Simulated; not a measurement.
Reactions of C₂H₆GaNSi (`C#C[SiH](N)[GaH2]`).

Gas-phase electronic energies from the program, PBE0-D4/def2-TZVP geometries. CCSD(T)/CBS adds triple-zeta CCSD(T) − MP2 to the extrapolated MP2 energy (def2 sets, frozen cores). This one scheme is used for every species, atoms too. For atomizations the MP2-based limit and the directly extrapolated one differ by several kJ/mol either way, and by 10 to 25 for some Ge, Se and Sn compounds, so smaller differences from it don't rank the levels. DFT in def2-TZVPP. B3LYP here is the variant with VWN-RPA as its local correlation; programs differ in this. No spin–orbit coupling; open shells (•) take unrestricted orbitals. Spin–orbit coupling would lower the free atoms: a little for C, Si; clearly for Ga. def2 core potentials past Kr. For Ga, Sn outer-core shells are correlated without core-valence functions, so the limit isn't a true one: a few kJ/mol of doubt a bond, and 10 to 20 or more in all where bonds break to atoms. Scalar relativity is left out up to krypton. One conformer a species, not always the lowest. Close contacts that the SMILES don't draw, and that count in the energies: Ga···Cl 2.80 Å in `ClC(Cl)[CH2][GaH2]`.

```csv
reaction,CCSD(T)/CBS(def2) (eV)
`C#C[SiH](N)[GaH2]` + H₂ → `N[SiH2][GaH2]` + `C#C`,?
`C#C[SiH](N)[GaH2]` → 2 C• + Ga• + 6 H• + N• + Si•,39.36
`C#C[SiH](N)[GaH2]` → `N=C=[CH][GaH][SiH3]`,0.38
`C#C[SiH](N)[GaH2]` + `[O]1[SiH2][SnH2]1` → `C#C[SiH2][GaH2]` + `N[SiH]1[O][SnH2]1`,-0.38
`C#C[SiH](N)[GaH2]` + `[CH3][Al]([CH3])[F]` → `C[SiH](N)[GaH2]` + `C#[C][Al]([CH3])[F]`,-0.17
`C#C[SiH](N)[GaH2]` + `CC(Cl)Cl` → `C#C[SiH2]N` + `ClC(Cl)[CH2][GaH2]`,?
`C#C[SiH](N)[GaH2]` + H₂ → `C#C[SiH2]N` + `[GaH3]`,?
`C#C[SiH](N)[GaH2]` + `C=[CH][GaH][F]` → `C=[C]([GaH2])[GaH][F]` + `C#C[SiH2]N`,0.04
`C#C[SiH](N)[GaH2]` + CH₃SH → `C[S][GaH2]` + `C#C[SiH2]N`,-0.95
`C#C[SiH](N)[GaH2]` + `[OH][AlH2]` → `[AlH2][O][GaH2]` + `C#C[SiH2]N`,-0.75
```

(1) Fill in the missing values. (Estimate.)

Largest T1 diagnostic: 0.017, for `[O]1[SiH2][SnH2]1`.

## Answers

(1) The calculation gave: `C#C[SiH](N)[GaH2]` + H₂ → `N[SiH2][GaH2]` + `C#C`: +0.28 eV; `C#C[SiH](N)[GaH2]` + `CC(Cl)Cl` → `C#C[SiH2]N` + `ClC(Cl)[CH2][GaH2]`: +0.15 eV; `C#C[SiH](N)[GaH2]` + H₂ → `C#C[SiH2]N` + `[GaH3]`: -0.04 eV.

Wall-clock times of runs on species here (2 to 12 atoms): PBE0-D4/def2-TZVPP single point (21 runs), 0.05 to 9.5 s each on 2 to 4 threads; PBE0-D4/def2-TZVP relaxation (21 runs), 0.15 to 83 s each on 2 to 4 threads, plus one NVIDIA H100 GPU for one of the runs; CCSD(T)/def2-TZVPP single point (21 runs), 0.1 s to 5.7 min each on 2 to 4 threads, plus one NVIDIA H100 GPU for 2 of the runs; PBE0-D4/def2-TZVP vibrational analysis (19 runs), 0.15 s to 5 min each on 2 to 4 threads, plus one NVIDIA H100 GPU for one of the runs. They ran on various AMD EPYC, Arm Neoverse and Intel Xeon processors (where recorded). Some hosts and some GPUs were shared, and the program was a development build.
